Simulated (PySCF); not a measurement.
Geometries of 2 isomers of CH6GeOSi, from PySCF, PBE0-D3(BJ)/def2-SVP geometry optimisation, gas phase. One conformer each, no zero-point energy, no frequencies.

Problem. Which is lower in electronic energy at this level?
A.
```xyz
10
angstrom
C     -0.237    1.240   -0.133
O      1.141    0.881   -0.191
Ge     1.208   -0.929    0.018
Si    -1.119   -0.458    0.132
H     -0.552    1.743   -1.066
H     -0.424    1.950    0.694
H      2.023   -1.294    1.277
H      1.855   -1.592   -1.216
H     -2.013   -0.924   -0.972
H     -1.823   -0.642    1.438
```
B.
```xyz
10
angstrom
O      1.379   -1.763   -0.184
C      1.749   -0.616   -0.219
Si     0.488    0.849   -0.064
Ge    -1.633   -0.194    0.202
H      2.844   -0.387   -0.345
H      0.590    1.691   -1.298
H      0.885    1.700    1.102
H     -1.931   -1.072   -1.024
H     -1.619   -1.066    1.468
H     -2.745    0.863    0.338
```

Solution. A. That is `C1[O][GeH2][SiH2]1`, 7.0 kcal/mol below the other.

```tsv
SMILES	atoms numbered as above	E (Eh)	relative (kcal/mol)	relative (kJ/mol)	dipole (D)
C1[O][GeH2][SiH2]1	[CH2:1]1[O:2][GeH2:3][SiH2:4]1	-2482.46266	0.0	0.0	1.77
O=C[SiH2][GeH3]	[O:1]=[CH:2][SiH2:3][GeH3:4]	-2482.45155	7.0	29.2	1.87
```

As drawn, the lower has a four-membered ring, which the higher lacks; the higher has a C=O bond, which the lower lacks.

Of two timed runs behind this (PBE0-D3(BJ)/def2-SVP geometry optimisation; inputs of 10 atoms), the shorter took 26 s of wall time and the longer 29 s, on one thread of Arm Neoverse V1 (where recorded). Some hosts were shared with other jobs, which can slow a run.
